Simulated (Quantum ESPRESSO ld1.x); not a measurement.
One sound ld1.x (Quantum ESPRESSO 7.5) input for the hafnium ion Hf+ gives E = -14324.690 hartree in 28 iterations:

```
 &input
    zed=72.0,
    iswitch=1,
    rel=0,
    dft='PBE',
    config='[Xe] 4f14 5d1 6s2',
    prefix='ld1',
    max_out_wfc=37,
    file_charge='ld1.rho',
 /
```

Changed or added lines, one case at a time, and what came of them:

- config='[Xe] 4f14 5d1 6s': refused. The program stops in el_config with "no occupancy field?": each term needs its occupation.
- rel=4: refused. The program stops in ld1_readin with "wrong rel": rel takes 0, 1 or 2.
- zed=0.0: crashed. A zed of zero is read as not set; no element symbol is given either, so there is no nucleus and the run dies.
- beta=0.005: not converged. So little new potential is mixed in that the limit of 200 iterations comes first; the energy is off by -0.5026 hartree.
- config='[Xe] 4f14 5d1 6s2 1s1': refused. The program stops in el_config with "wavefunction 1S found too many times": the bracketed core already holds 1s.
- lsd=2: refused. The program stops in ld1_readin with "lsd not correct": lsd takes 0 or 1.
- dft='B3LYP': silently wrong. The run ends normally but computes no exact exchange: ld1.x 7.5 accepts the name and uses a semilocal functional in its place (index line 7 12 9 7 0 0 0). The numbers are not those of the hybrid.
